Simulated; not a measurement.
Ar II, configuration [Ne] 3s2 3p5 (the NIST ground configuration). All-electron calculation, non-relativistic Kohn-Sham, PW91, spin-polarised, spherical densities, point nucleus; open shells are filled with parallel spins first. Program: a radial shooting solver on a logarithmic mesh with Libxc functionals.

Unscreened Slater integrals over Kohn-Sham orbitals (hartree). They are taken over the spin-up orbitals.

F0(3p,3p): 0.58550
F2(3p,3p): 0.29330
F0(3p,3s): 0.61860
G1(3p,3s): 0.40924
F0(3p,2p): 0.80140
F2(3p,2p): 0.13829
G0(3p,2p): 0.054441
G2(3p,2p): 0.054968
F0(3s,3s): 0.65762
F0(3s,2p): 0.87658
G1(3s,2p): 0.066001
F0(2p,2p): 2.4295
F2(2p,2p): 1.1309

Derived for the open shells (J is the average intra-shell exchange parameter used in DFT+U). 3p: J = F2/5 = 0.05866 hartree.

Time and hardware: the run behind this took 0.11 s of wall time on one thread of Intel Xeon Platinum 8375C. The host was shared with other jobs.
